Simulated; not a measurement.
The numbers below are computed, except where a source is named.
Task: Mean orbital radii <r> (bohr) of the berkelium ion Bk3+, [Rn] 5f8, of relativity; Dirac values are averaged over j with weights 2j + 1. Spin-unpolarised spherical Kohn-Sham, BLYP, point nucleus unless stated (finite: rms radius 5.8153 fm), a radial shooting solver on a logarithmic mesh with Libxc functionals. A level marked "c x" has the speed of light scaled by that factor and shares open shells by 2j + 1; other Dirac levels either fill j = l - 1/2 first or share by 2j + 1.

shell       non-rel.
4s            0.3411
4p            0.3396
4d            0.3338
4f            0.3166
5s            0.6933
5p            0.7192
5d            0.7887
6s             1.544
6p             1.720
5f             1.074
6d (empty)     2.338
7s (empty)     3.458

Give the values at the level "Dirac, low j first".

Result: 
shell       Dirac, low j first  change of magnitude (%)
4s                      0.2933                   -14.02
4p                      0.3162                    -6.90
4d                      0.3300                    -1.12
4f                      0.3220                    +1.71
5s                      0.6011                   -13.29
5p                      0.6751                    -6.14
5d                      0.7897                    +0.13
6s                       1.316                   -14.75
6p                       1.618                    -5.90
5f                       1.172                    +9.12
6d (empty)               2.414                    +3.27
7s (empty)               3.062                   -11.45

Of two timed runs behind this, the shorter needed 0.15 s of wall time and the longer 0.24 s, on one thread (processor not recorded).
